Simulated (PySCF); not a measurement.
Ligand exchange on a metal centre used in film growth or etching (Zr OCH3-Br). Isolated molecules, 0 K electronic values unless said otherwise. One relaxed conformer stands for each flexible species; it need not be the lowest.

The HOMO–LUMO gap from two functionals at the same geometries (r2SCAN-D4/def2-SVP), both in PySCF: PBE-D3(BJ)/def2-TZVP and TPSSh-D3(BJ)/def2-TZVP. 

| species | PBE-D3(BJ)/def2-TZVP (eV) | TPSSh-D3(BJ)/def2-TZVP (eV) |
|---|---|---|
| 0 of 4 OCH3 replaced by Br | 5.47 | 6.63 |
| 1 of 4 OCH3 replaced by Br ([Zr(OCH3)3(Br)]) | 5.36 | 6.44 |
| 2 of 4 OCH3 replaced by Br ([Zr(OCH3)2(Br)2]) | 4.70 | 5.70 |
| 3 of 4 OCH3 replaced by Br ([Zr(OCH3)(Br)3]) | 4.38 | 5.32 |
| 4 of 4 OCH3 replaced by Br | 4.05 | 4.98 |

Over these rows, drawn at random from the members with no instability flagged (it was tested for open shells, ions and some series alone), PBE minus TPSSh-D3(BJ): mean -1.02 eV, from -1.16 eV to -0.92 eV.
